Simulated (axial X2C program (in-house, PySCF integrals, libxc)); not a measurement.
## Which molecule has these constants?

Calculated with an axial X2C code built on PySCF integrals, spin-free (one-electron X2C) or two-component (2c: spin–orbit coupling with atomic mean-field Coulomb and Gaunt terms, which also bring small scalar terms), in Dyall basis sets with cores contracted in-house; open shells are unrestricted.

A two-component PBE0 calculation in a Dyall 3-zeta basis gave Re = 2.556 Å, ωe = 322.5 cm⁻¹, De = 2.45 eV, dipole magnitude 0.27 D, Ω = 1/2.

**Question.** Which molecule is it?
A. CsSi
B. TlSi
C. SiAt
D. PtSi
E. BaSi

**Answer.** C. The others have TlSi 2.636 Å and 233.3 cm⁻¹ (Ω = 3/2); CsSi 3.260 Å and 165.9 cm⁻¹ (Ω = 3/2); BaSi 3.030 Å and 220.3 cm⁻¹ (Ω = 1); PtSi 2.072 Å and 553.9 cm⁻¹ (Ω = 0).

Each entry is the lowest single determinant of a limited PBE0 search at one distance. De goes to single-determinant-based atoms at the same level (for ions the charge split of lowest energy) and is withheld (n/a) where an atom does not fit its ground term or J level. Main or longest-lived isotopes. One determinant is a doubtful description, or other states lie close, for TlSi, CsSi, BaSi; these need not be ground states, and all values refer to the states named. Some open-shell Ω = 0 determinants are out of reach, so the Ω given for BaSi need not be the lowest component. With several unpaired electrons the Ω given is that of one determinant, not necessarily of the lowest component. Some light 2c atoms are not at their ground J level, so De misses part of their lowering (0.04 eV or less). The functionals have no current term, which raises determinants with orbital currents.

Time and hardware: 5 timed runs behind this (inputs of 2 atoms) needed 5.9 to 57 s of wall time each (median 9.2 s), on 1 to 2 threads of various Arm Neoverse and Intel Xeon processors (where recorded). Some hosts were shared with other jobs.
